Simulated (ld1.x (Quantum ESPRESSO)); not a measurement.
## Transferability test, TM potential for Md

Md (Z = 101), norm-conserving Troullier–Martins (Kleinman–Bylander form), made with ld1.x (Quantum ESPRESSO) 7.5 (PBEsol, fully relativistic). Core [Xe] 4f14 5d10 6s2, reference 5f13 6p6 6d0.5 7s1.5 7p0. Waves: 6p (bound): rc 2.30 bohr; 6d (bound): rc 4.20 bohr; 5f (bound): rc 1.25 bohr; 7s (bound): rc 2.30 bohr. Local part: the s channel. Core correction: Bessel-smoothed model core inside 1.20 bohr.

Open shells are filled in proportion to 2j + 1 (rel_dist='average').

Energies are relative to the spin-unpolarised reference configuration 5f13 6p6 6d0.5 7s1.5 7p0; without spin polarisation the order of configurations can differ from experiment.

```
valence configuration  charge  ΔE all-electron (eV)  error AE − PS (meV)
 5f13 6p6 6d0 7s2 7p0       0                -1.850                 +0.4
 5f13 6p6 6d0 7s0 7p0      +2                17.720                 -2.6
 5f12 6p6 6d0 7s0 7p0      +3                45.335                 -465
 5f13 6p6 6d0 7s0 7p1      +1                 9.514                 -313
 5f12 6p6 6d1 7s1 7p0      +1                12.626                 -451
 5f11 6p6 6d0 7s0 7p0      +4                89.097                -2175
```

Task: What are ΔE and the potential's error for 5f13 6p6 6d0 7s1 7p0?

Result: ΔE = 5.006 eV all-electron; the error (AE − PS) is +6.1 meV.

Levels in the configuration 5f12 6p6 6d0 7s0 7p0:

```
   level  all-electron (eV)  pseudo (eV)
5f j=5/2            -36.728      -37.823
5f j=7/2            -34.456      -35.501
6p j=1/2            -66.835      -67.561
6p j=3/2            -50.100      -50.550
```

These tests converged, but a pseudo level misses the all-electron one widely, so the file describes the atom poorly there or has found another state: 5f11 6p6 6d0 7s0 7p0: empty 7s by 4.7 eV (a node warning on the way).

Time and hardware: the run behind this needed 6.6 s (wall time) on one thread (processor not recorded).
